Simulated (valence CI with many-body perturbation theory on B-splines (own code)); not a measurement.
**Valence orbitals of Th17+**

Method: configuration interaction combined with many-body perturbation theory (CI+MBPT): five valence electrons over a frozen Dirac-Fock core [Xe] 4f14, radial functions for each j: 7 s, 7 p, 8 d, 6 f, 4 g, 1 h, with the one-electron correlation potential Σ1, the two-electron term Σ2, the three-electron term Σ3, Breit, model QED; selected CI, second order for the rest (own B-spline code, finite nucleus).

No measured spectrum was set against this ion. As an estimate, terms of the open shell hold to 2 to 4 % of their energy, and close levels can change places. Among the levels kept, up to 290 cm⁻¹ of a level comes from second order outside the variational space, and about a tenth of that is noise between levels of different J, which matters for small intervals. The list stops below the first excitations out of the core. Only levels of the ground parity were solved; by the run's estimate the other parity begins above the list, which can be wrong where configurations are misplaced.

These are the spectroscopic orbitals of the CI (the correlating ones are not listed), shaped by the core and the other valence electrons. h is the expectation value of the core's Dirac-Fock operator, without the valence repulsion; Σ1 is computed up to l = 3 at one energy for each symmetry, that of its lowest orbital but kept below the first core excitation, so for empty shells it is not the orbital's own correlation shift; Breit and QED include the response of the core.

| Orbital | h (hartree) | Σ1 (cm⁻¹) | Breit (cm⁻¹) | QED (cm⁻¹) | ⟨r⟩ (bohr) |
| --- | --- | --- | --- | --- | --- |
| 6s1/2 | -14.26 | -12945 | 1614 | 1461 | 1.266 |
| 7s1/2 | -9.0878 | -4724 | 817 | 731 | 2.000 |
| 8s1/2 | -6.322 | -2383 | 462 | 418 | 2.901 |
| 6p1/2 | -13.242 | -11347 | 2419 | 92.1 | 1.331 |
| 7p1/2 | -8.5541 | -4497 | 1264 | 49.2 | 2.092 |
| 8p1/2 | -6.0059 | -2347 | 726 | 29.1 | 3.022 |
| 6p3/2 | -12.461 | -8642 | 1130 | 174 | 1.424 |
| 7p3/2 | -8.1513 | -3670 | 615 | 95.0 | 2.201 |
| 8p3/2 | -5.7686 | -1973 | 418 | 56.7 | 3.151 |
| 5d3/2 | -18.604 | -17628 | 2124 | -402 | 0.8362 |
| 6d3/2 | -10.859 | -6617 | 855 | -111 | 1.550 |
| 7d3/2 | -7.2819 | -3179 | 457 | -56.9 | 2.397 |
| 5d5/2 | -18.258 | -16402 | 1039 | -230 | 0.8558 |
| 6d5/2 | -10.71 | -6505 | 475 | -52.2 | 1.574 |
| 7d5/2 | -7.2015 | -3157 | 267 | -25.9 | 2.426 |
| 5f5/2 | -13.889 | -25608 | -15.7 | -247 | 1.011 |
| 6f5/2 | -8.7945 | -7306 | 55.3 | -95.3 | 1.820 |
| 5f7/2 | -13.819 | -22931 | -385 | -199 | 1.019 |
| 6f7/2 | -8.7577 | -6865 | -111 | -74.7 | 1.830 |
| 5g7/2 | -10.089 |  | -208 | -64.2 | 1.310 |
| 5g9/2 | -10.09 |  | -260 | -59.7 | 1.310 |

Among the shells of the start configuration 5d5, Σ1 is largest in size for 5d3/2, where it is 0.43 % of h.

Lowest root of each symmetry, sizes in configuration state functions:

```json
{"J": "1/2", "Parity": "even", "Roots": "5", "Reference": "13", "Variational": "29888", "Second order": "893741", "Change by selected CI (cm⁻¹)": "-18547", "Change by second order (cm⁻¹)": "-32"}
{"J": "3/2", "Parity": "even", "Roots": "8", "Reference": "19", "Variational": "28208", "Second order": "1905556", "Change by selected CI (cm⁻¹)": "-17426", "Change by second order (cm⁻¹)": "-92"}
{"J": "5/2", "Parity": "even", "Roots": "11", "Reference": "24", "Variational": "28237", "Second order": "2897902", "Change by selected CI (cm⁻¹)": "-16076", "Change by second order (cm⁻¹)": "-130"}
{"J": "7/2", "Parity": "even", "Roots": "8", "Reference": "20", "Variational": "26728", "Second order": "3011294", "Change by selected CI (cm⁻¹)": "-16609", "Change by second order (cm⁻¹)": "-229"}
{"J": "9/2", "Parity": "even", "Roots": "6", "Reference": "14", "Variational": "27455", "Second order": "2697227", "Change by selected CI (cm⁻¹)": "-16880", "Change by second order (cm⁻¹)": "-221"}
{"J": "11/2", "Parity": "even", "Roots": "3", "Reference": "7", "Variational": "25376", "Second order": "2302282", "Change by selected CI (cm⁻¹)": "-15922", "Change by second order (cm⁻¹)": "-84"}
{"J": "13/2", "Parity": "even", "Roots": "1", "Reference": "3", "Variational": "20065", "Second order": "1068887", "Change by selected CI (cm⁻¹)": "-15430", "Change by second order (cm⁻¹)": "-49"}
```

Time and hardware: the calculation behind this took 8.2 min of wall time on one thread of Arm Neoverse V2. The host was shared with other jobs.
